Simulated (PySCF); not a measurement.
Excitations are Tamm–Dancoff values on a coarser integration grid. The basis has no diffuse functions, so Rydberg states are missing or too high.

Cartesian coordinates (Å):
```xyz
12

N      2.1946    -0.7100     0.4159
Si     0.9479     0.4260     0.7068
N     -0.3836     0.1217    -0.3408
Si    -2.0672     0.0509     0.0273
H      2.0654    -1.6959     0.5716
H      3.1592    -0.4392     0.5078
H      1.6067     1.7429     0.4871
H      0.3416     0.4102     2.0670
H     -0.1443     0.0397    -1.3201
H     -2.2141    -0.2270     1.4776
H     -2.7103    -1.0325    -0.7656
H     -2.7957     1.3133    -0.2823
```
Charge 0, multiplicity 1.

**Question.** Estimate the T1 excitation (TDA), HOMO–LUMO gap, LUMO, S1 oscillator strength and total energy that PBE0-D4/def2-TZVP in PySCF 2.14.0 returns for this input.

**Answer.** 
| Item | Result |
|---|---|
| T1 excitation (TDA) | 6.07 eV |
| HOMO–LUMO gap | 7.76 eV |
| LUMO | 0.41 eV |
| S1 oscillator strength | 0.015 |
| total energy | -693.0714 Ha |
